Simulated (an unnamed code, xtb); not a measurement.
Energy difference R1 + R2 + R3 → P1, each structure at its B3LYP-D3(BJ)/def2-TZVP stationary point, reached from a drawn start (curvature not checked).
R1, H4O4Si (SMILES O[Si](O)(O)O) (charge 0, multiplicity 1):
```xyz
9

O      0.7077     1.1989    -0.8582
Si     0.0000     0.0000     0.0000
O     -1.0411     0.7229     1.0335
O     -0.6733    -1.0151    -1.0912
O      1.0068    -0.9067     0.9159
H      0.9058     2.0150    -0.3922
H     -1.3325     0.2120     1.7928
H     -1.0670    -0.6210    -1.8736
H      1.4938    -1.6060     0.4731
```
R2, HF (SMILES F) (charge 0, multiplicity 1):
```xyz
2

F      0.0000     0.0000     0.4622
H      0.0000     0.0000    -0.4622
```
R3: H2O (SMILES O), charge 0, multiplicity 1.
P1, FH7O5Si (SMILES F.O.O[Si](O)(O)O) (charge 0, multiplicity 1):
```xyz
14

O     -0.15146     1.33822    -0.20374
Si    -1.20698     0.07554     0.06465
O     -2.59237     0.80257     0.53681
O     -1.28459    -0.73363    -1.34787
O     -0.73326    -0.93986     1.22590
H     -0.29978     2.11144     0.34932
H     -3.20217     0.28619     1.06991
H     -1.40580    -0.22939    -2.15598
H      0.07830    -1.45962     1.08438
F      1.75823    -1.90143     0.59380
H      2.06362    -1.11581     0.11369
O      2.35332     0.23624    -0.59401
H      1.54193     0.78144    -0.51001
H      3.08111     0.74809    -0.22695
```

P less R. No zero-point or thermal terms. One arrangement of each flexible species, with no search for the lowest. No counterpoise correction.

Codes used: unnamed code (Gaussian basis) for Hartree–Fock, density functionals and correlated methods; xtb for the GFN methods. No computed number here is a measurement.

Task: One of these levels gives -0.639 eV for the reaction energy. Which?
(A) BLYP/def2-TZVPPD
(B) GFN2-xTB
(C) HF/aug-cc-pV(Q+d)Z
(D) revPBE/def2-TZVPPD

Result: D, revPBE/def2-TZVPPD. The others give -0.949 (GFN2-xTB), -0.516 (HF/aug-cc-pV(Q+d)Z), -0.766 (BLYP/def2-TZVPPD)

The unnamed code is a first-principles code.
